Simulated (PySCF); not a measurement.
This PySCF input asks for the NMR shieldings of `CB(C)CO`, C₃H₉BO; the geometry comes from GFN2-xTB.

```python
import basis_set_exchange as bse
import numpy as np
from pyscf import gto, dft
from pyscf.prop import nmr

atoms = """
C    -1.305375   -1.170554   -0.039869
B    -0.262477   -0.036109    0.288913
C    -0.720797    1.408647    0.691822
C     1.286346   -0.385353    0.218039
O     2.135466    0.735798    0.443626
H    -1.784352   -0.953978   -0.994560
H    -2.109554   -1.202370    0.692581
H    -0.875536   -2.166815   -0.114287
H    -1.750574    1.643609    0.434199
H    -0.625835    1.512654    1.773144
H    -0.067841    2.169601    0.271739
H     1.519007   -0.834096   -0.761316
H     1.507916   -1.170230    0.959917
H     3.052928    0.448723    0.393911
"""
names = dict.fromkeys(["C", "B", "O", "H"], "pcSseg-1")
basis = {el: gto.basis.parse(bse.get_basis(n, elements=[el], fmt="nwchem")) for el, n in names.items()}
mol = gto.M(atom=atoms, basis=basis, charge=0, verbose=0)
mf = dft.RKS(mol, xc="PBE0")
mf.grids.level = 2
mf.grids.alignment = dft.numint.BLKSIZE   # the property module wants whole blocks of grid points
mf.conv_tol = 1e-9
mf.kernel()

calc = nmr.RKS(mf)   # GIAO
C = mf.mo_coeff
Co = C[:, mf.mo_occ > 0]
resp = mf.gen_response(singlet=True, hermi=2)
def vind(x):   # induced exchange potential for any number of trial vectors
    d = np.einsum("pi,xij,qj->xpq", C, 2 * x.reshape(-1, C.shape[1], Co.shape[1]), Co, optimize=True)
    return np.einsum("xpq,pi,qj->xij", resp(d - d.transpose(0, 2, 1)), C, Co, optimize=True).ravel()
mo1, _ = nmr.rhf.solve_mo1(calc, with_cphf=vind)
sigma = calc.kernel(mo1)
for i, s in enumerate(sigma):   # ppm
    w = np.linalg.eigvalsh((s + s.T) / 2)
    print("%2d %-2s iso %8.1f  s11 %8.1f  s22 %8.1f  s33 %8.1f" % (i, mol.atom_pure_symbol(i), w.mean(), *w))
```

**Question.** Give the expected output.

**Answer.** 
```
 0 C  iso    175.5  s11    155.0  s22    182.4  s33    188.9
 1 B  iso     10.8  s11    -51.2  s22    -33.2  s33    116.7
 2 C  iso    175.4  s11    152.2  s22    181.2  s33    192.6
 3 C  iso    116.4  s11     93.5  s22     97.3  s33    158.5
 4 O  iso    321.1  s11    285.9  s22    290.1  s33    387.3
 5 H  iso     31.1  s11     27.4  s22     29.0  s33     36.8
 6 H  iso     30.8  s11     27.0  s22     29.4  s33     36.0
 7 H  iso     31.1  s11     27.3  s22     30.1  s33     35.8
 8 H  iso     30.8  s11     27.2  s22     29.7  s33     35.6
 9 H  iso     31.1  s11     26.7  s22     29.3  s33     37.1
10 H  iso     29.9  s11     25.2  s22     29.8  s33     34.7
11 H  iso     27.4  s11     22.4  s22     26.9  s33     32.8
12 H  iso     27.5  s11     22.5  s22     27.2  s33     32.6
13 H  iso     31.4  s11     21.1  s22     28.7  s33     44.6
```

These numbers come from an equivalent density-fitted implementation of the same equations, which agrees with the script to about 0.01 ppm for H and up to a few tenths of a ppm for heavy atoms, so last digits may differ.

Size and cost of the density-fitted run: 130 basis functions, 16 s wall time on 1 thread of an Intel Xeon Platinum 8488C, shared host; peak memory 0.6 GiB.
